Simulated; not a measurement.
Complexes of Zr with 0 d electrons: binding per atom (eV) at several levels, gas phase, relaxed structures. Core potentials for Zr in the def2 sets, no spin–orbit coupling. Binding counts from free atoms in the multiplicity of their measured ground term, without zero-point energy. Names give formal oxidation states. A dash marks a value that wasn't run or was left out as unsound. The structures are stationary points that may keep the symmetry of their start.

```
                       species    state            geometry  PBE0-D4/def2-SVP  PBE0-D4/def2-TZVP  LC-ωPBE/def2-TZVP
             ZrF2Cl2 (ZrCl2F2)  singlet  r2SCAN-D4/def2-SVP              4.81               4.71               4.75
       ZrCp2(OH)2 (C10H12O2Zr)  singlet  r2SCAN-D4/def2-SVP              5.04               4.98                  –
        Zr(C5H4Me)H3 (C6H10Zr)  singlet     PBE-D4/def2-SVP              4.46               4.41               4.37
       Zr(NH2)2Cl2 (ZrN2Cl2H4)  singlet   B3LYP-D4/def2-SVP              3.93               3.90               3.87
cis-ZrF2(amdMe)2 (C8H18F2N4Zr)  singlet     PBE-D4/def2-SVP              4.46               4.39               4.37
               ZrFCl3 (ZrCl3F)  singlet    PBE0-D4/def2-SVP              4.50               4.42                  –
```

(1) Estimate the rows for ZrBrCl3 (singlet, PBE0-D4/def2-SVP geometry); ZrCp*Br3 (C10H15Br3Zr) (singlet, PBE-D4/def2-SVP geometry); Zr(OH)F3 (ZrOF3H) (singlet, PBE0-D4/def2-SVP geometry).

(1) 
```json
{"species": "ZrBrCl3", "state": "singlet", "geometry": "PBE0-D4/def2-SVP", "PBE0-D4/def2-SVP": "4.07", "PBE0-D4/def2-TZVP": "4.01", "LC-ωPBE/def2-TZVP": "3.91"}
{"species": "ZrCp*Br3 (C10H15Br3Zr)", "state": "singlet", "geometry": "PBE-D4/def2-SVP", "PBE0-D4/def2-SVP": "4.60", "PBE0-D4/def2-TZVP": "4.54", "LC-ωPBE/def2-TZVP": "4.47"}
{"species": "Zr(OH)F3 (ZrOF3H)", "state": "singlet", "geometry": "PBE0-D4/def2-SVP", "PBE0-D4/def2-SVP": "5.09", "PBE0-D4/def2-TZVP": "5.00", "LC-ωPBE/def2-TZVP": "5.12"}
```

Time and hardware: 56 timed runs behind this (inputs of 5 to 33 atoms) needed 1 s to 1.8 min of wall time each (median 8.3 s), on 2 to 4 threads of various AMD EPYC, Arm Neoverse and Intel Xeon processors, plus one NVIDIA H100 GPU for 19 of the runs. For example: LC-wPBE/def2-TZVP single point (8 runs, 5 to 33 atoms), 1.6 to 12 s each on 2 to 4 threads, plus one NVIDIA H100 GPU for 4 of the runs; r2SCAN-D4/def2-SVP relaxation (2 runs, 5 to 25 atoms), 13 to 72 s each on 4 threads. The times give a sense of scale, and aren't a controlled comparison. The hosts and some GPUs were shared, so the times are rough. The program was a development build.
